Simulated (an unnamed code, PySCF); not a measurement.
C2H8InP, SMILES [CH3][In]([CH3])[PH2].

Coordinates come from a B3LYP-D3(BJ)/def2-SVP optimisation. The structure was generated by enumeration; whether it is a known compound was not checked. The def2 effective core potentials stand for the cores of In; spin–orbit coupling is left out. The values are those of a single conformer.

Vertical ionisation energy (IE) and electron affinity (EA) in eV. Rows of orbital energies are one-electron estimates. Where ΔSCF, EOM or ADC give a negative EA the extra electron is unbound and the value depends on the basis.

```json
[
 {"level": "−ε(HOMO), −ε(LUMO), CAM-B3LYP/def2-TZVP (PySCF)", "IE": "7.76", "EA": "0.39"},
 {"level": "−ε(HOMO), −ε(LUMO), PBE/def2-TZVP (PySCF)", "IE": "5.59", "EA": "1.89"},
 {"level": "ΔSCF, CAM-B3LYP/def2-SVPD (unnamed code), final states of multiplicity 2 and 2", "IE": "8.53", "EA": "-0.29"},
 {"level": "ΔSCF, PBE/def2-SVPD (unnamed code), final states of multiplicity 2 and 2", "IE": "8.31", "EA": "-0.24"}
]
```

**Question.** What vertical singlet–triplet gap does ΔSCF give with CAM-B3LYP/def2-SVPD (unnamed code) and with PBE/def2-SVPD (unnamed code)? (An estimate is asked for; the answer gives what the named calculation found.)

**Answer.** 4.00 and 3.75 eV (triplet above singlet where positive).
